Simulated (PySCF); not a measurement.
H$_{12}$Si$_{5}$, charge -1, doublet, geometry from GFN2-xTB (a state made from the parent by changing its charge; the spin is typed, not shown lowest) (in this run its highest filled SCF level lies above zero, so its values depend strongly on the basis, on diffuse functions most of all); PySCF with B3LYP/6-31G.

A correct input:

PySCF was given this input:
```python
from pyscf import gto, scf, dft

mol = gto.M(
    atom='''
Si   -0.791140   -0.670838   -2.315408
Si    0.193622   -0.183797   -0.155943
Si    0.034253    2.141074   -0.102507
Si   -1.536843   -0.714727    1.312691
Si    2.132824   -0.602768    1.234816
H    -2.026832   -0.369242   -3.106050
H    -0.796237   -2.152810   -2.445599
H     0.225423   -0.249259   -3.316710
H     0.241947    2.782680    1.210145
H    -1.267299    2.703445   -0.512547
H     0.981789    2.870731   -0.966831
H    -2.888617   -0.270305    0.921480
H    -1.738404   -2.152507    1.576208
H    -1.415905   -0.156389    2.673598
H     2.232306   -2.083762    1.337257
H     3.319628   -0.242541    0.413262
H     2.674174   -0.245254    2.584681
''',
    basis='6-31g',
    charge=-1,
    spin=1,
    verbose=3,
)

mf = dft.UKS(mol)
mf.xc = 'b3lyp'
mf.kernel()
mf.analyze()
```

It converges to -1454.53497 Eh.

Edit:
```diff
     atom='''
-Si   -0.791140   -0.670838   -2.315408
-Si    0.193622   -0.183797   -0.155943
-Si    0.034253    2.141074   -0.102507
-Si   -1.536843   -0.714727    1.312691
-Si    2.132824   -0.602768    1.234816
-H    -2.026832   -0.369242   -3.106050
-H    -0.796237   -2.152810   -2.445599
-H     0.225423   -0.249259   -3.316710
-H     0.241947    2.782680    1.210145
-H    -1.267299    2.703445   -0.512547
-H     0.981789    2.870731   -0.966831
-H    -2.888617   -0.270305    0.921480
-H    -1.738404   -2.152507    1.576208
-H    -1.415905   -0.156389    2.673598
-H     2.232306   -2.083762    1.337257
-H     3.319628   -0.242541    0.413262
-H     2.674174   -0.245254    2.584681
+Si   -0.79113967   -0.67083817   -2.31540756
+Si    0.19362179   -0.18379725   -0.15594283
+Si    0.03425317    2.14107415   -0.10250667
+Si   -1.53684297   -0.71472711    1.31269122
+Si    2.13282393   -0.60276782    1.23481619
+H    -2.02683165   -0.36924165   -3.10604988
+H    -0.79623747   -2.15281036   -2.44559852
+H    -0.48617080   -0.54436453   -2.61579822
+H     0.24194744    2.78267994    1.21014527
+H    -1.26729931    2.70344548   -0.51254686
+H     0.98178877    2.87073092   -0.96683123
+H    -2.88861689   -0.27030488    0.92148006
+H    -1.73840381   -2.15250721    1.57620834
+H    -1.41590528   -0.15638911    2.67359757
+H     2.23230566   -2.08376215    1.33725698
+H     3.31962754   -0.24254063    0.41326230
+H     2.67417422   -0.24525417    2.58468073
 ''',
```

Question: What happens when this is run?

Answer: Atom 8 was placed far too close to atom 1. The run ends without an error, but with the wrong result: -1451.65955 Eh against -1454.53497 Eh for the correct input (2.88 Eh). Signs: nuclear repulsion 506.71 Eh in place of 493.72 Eh.

Edit:
```diff
     spin=1,
+    max_memory=4,
 )
```

Question: Predict the outcome of the edited job.

Answer: max_memory was typed in GB, but PySCF reads MB. The program accepts it and gives the same energy as the correct input, -1454.53497 Eh, so here the slip does no harm.

Edit:
```diff
-mf = dft.UKS(mol)
+mf = dft.RKS(mol)
 mf.xc = 'b3lyp'
```

Question: Predict the outcome of the edited job.

Answer: A restricted method was typed for an open shell. The run ends without an error, but with the result of another method (restricted open-shell): -1454.53422 Eh against -1454.53497 Eh for the correct input (0.471 kcal/mol).

Edit:
```diff
     charge=-1,
-    spin=1,
+    spin=2,
 )
```

Question: What does the program do after this edit?

Answer: spin was given the multiplicity 2S+1, but PySCF reads 2S. The run stops with an error: `RuntimeError: Electron number 83 and spin 2 are not consistent`.
